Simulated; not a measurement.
Values are calculated unless marked as measured or tabulated.
The copper ion Cu4+, 25 electrons, occupied as [Ar] 3d7. Level of theory: scalar-relativistic Kohn-Sham, revPBE, spin-polarised, spherical densities, point nucleus; open shells are filled with parallel spins first (a radial shooting solver on a logarithmic mesh with Libxc functionals).

Radial electron density D(r) = 4 pi r^2 rho(r):

```
   r/bohr * D(r) (the largest magnitude, 40.1, reaches the edge; | marks zero)
 0.003129 |  *
 0.003977 |   *
 0.005016 |     *
 0.006377 |        *
 0.008042 |            *
  0.01022 |                 *
  0.01289 |                       *
  0.01639 |                              *
  0.02083 |                                      *
  0.02628 |                                            *
   0.0334 |                                               *
  0.04212 |                                               *
  0.05355 |                                           *
  0.06808 |                                      *
  0.08585 |                                      *
   0.1091 |                                            *
   0.1376 |                                                    *
    0.175 |                                                      *
   0.2224 |                                             *
   0.2805 |                                *
   0.3566 |                       *
   0.4497 |                         *
   0.5717 |                             *
    0.721 |                          *
   0.9166 |                *
    1.165 |       *
    1.469 |  *
    1.868 |*
    2.356 *
    2.995 *
```

D(r) has 3 maxima, at r = 0.0365, 0.165, 0.590 bohr, and minima at 0.0780, 0.377 bohr, inside which lie 2.10, 10.83 electrons.

Time and hardware: the run behind this took 0.17 s (wall time) on one thread of Intel Xeon Platinum 8488C. The host was shared, so the time is rough.
